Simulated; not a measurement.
Program: an electronic-structure code. Geometries: PBE0-D4/def2-TZVP. ΔE: electronic, gas phase. CCSD(T)/CBS adds triple-zeta CCSD(T) − MP2 to the extrapolated MP2 energy (def2 sets, frozen cores). Double bonds are as drawn, so ΔE can hold a change between cis and trans. DFT in def2-TZVPP. One conformer a species, not always the lowest.

Consider the formal exchange of groups at the Si–C bond: `CC[SiH]([SiH3])Cl` + `C=N/C(O)=C/F` → `C=N[SiH]([SiH3])Cl` + `CC/C(O)=C/F`.

`CC[SiH]([SiH3])Cl`:

Z-matrix (Å, degrees):
```
C
C 1 1.525
H 1 1.093 2 111.2
H 1 1.093 2 111.4 3 120.1
H 1 1.092 2 111.2 3 -120.1
Si 2 1.871 1 114.1 3 -179.8
H 2 1.095 1 110.7 3 58.0
H 2 1.097 1 110.7 3 -59.4
Cl 6 2.074 2 109.0 1 -58.7
Si 6 2.340 2 113.0 1 -177.8
H 6 1.489 2 110.0 1 57.4
H 10 1.490 6 110.1 2 -60.6
H 10 1.486 6 110.4 2 179.0
H 10 1.488 6 109.5 2 58.8
```

`C=N/C(O)=C/F`:

```xyz
10

C    -1.200   -0.158    1.180
N    -0.952    0.446    0.096
C     0.196    0.151   -0.628
O     0.029    0.137   -1.966
C     1.395   -0.012   -0.064
F     2.492   -0.194   -0.804
H    -0.570   -0.963    1.572
H    -2.079    0.132    1.751
H    -0.882    0.400   -2.135
H     1.572    0.061    0.998
```

`C=N[SiH]([SiH3])Cl`:

```xyz
11

C     0.323   -0.037    2.312
N     0.824   -0.171    1.167
Si    0.091   -0.835   -0.246
Si   -0.107    0.866   -1.838
Cl   -1.806   -1.597    0.119
H     0.905    0.429    3.115
H    -0.691   -0.367    2.578
H     0.934   -1.972   -0.683
H    -0.751    0.323   -3.062
H    -0.953    1.951   -1.275
H     1.232    1.411   -2.186
```

`CC/C(O)=C/F`:

```xyz
13

C    -1.346   -0.670    0.908
C    -0.108   -0.898    0.048
C     0.437    0.361   -0.524
O    -0.416    1.004   -1.359
C     1.647    0.828   -0.242
F     2.062    1.990   -0.803
H    -1.735   -1.620    1.282
H    -2.135   -0.183    0.333
H    -1.112   -0.036    1.766
H     0.678   -1.383    0.630
H    -0.354   -1.572   -0.780
H     0.010    1.812   -1.669
H     2.371    0.366    0.411
```

```csv
level,ΔE (eV)
r2SCAN-D4,-0.64
PBE,-0.57
```

Question: What does CCSD(T)/CBS give? (Best estimate.)

Answer: the program gave: -0.74 eV. The listed levels differ from it by 0.10, 0.17 eV.

Largest T1 diagnostic among the species: 0.014.

From PBE to PBE0 (25 % exact exchange), in def2-TZVPP and without D4, ΔE moves by −0.06 eV. In def2-TZVPP, CCSD(T) changes the Hartree–Fock value by +0.15 eV (the triples alone add +0.03 eV) and MP2 changes it by +0.12 eV.

CCSD(T)/CBS has its own doubt, a few kJ/mol and more with outer-core shells, so smaller differences from it don't rank the levels.

Wall times of runs on species here (10 to 14 atoms): PBE0-D4/def2-TZVPP single point (4 runs), 2.5 to 4.2 s each on 2 to 4 threads, plus one NVIDIA H100 GPU for one of the runs; r2SCAN-D4/def2-TZVPP single point (4 runs), 3.5 to 5.5 s each on 2 to 4 threads, plus one NVIDIA H100 GPU for one of the runs; PBE0-D4/def2-TZVP relaxation (4 runs), 18 to 38 s each on 2 to 4 threads, plus one NVIDIA H100 GPU for one of the runs; CCSD(T)/def2-TZVPP single point (4 runs), 8.5 s to 4.6 min each on 2 to 4 threads, plus one NVIDIA H100 GPU for one of the runs; PBE0-D4/def2-TZVP vibrational analysis, 3.7 min on 4 threads. They ran on AMD EPYC 7R13 or Arm Neoverse V1 (where recorded). Some hosts and some GPUs were shared with other jobs. The program was a development build.
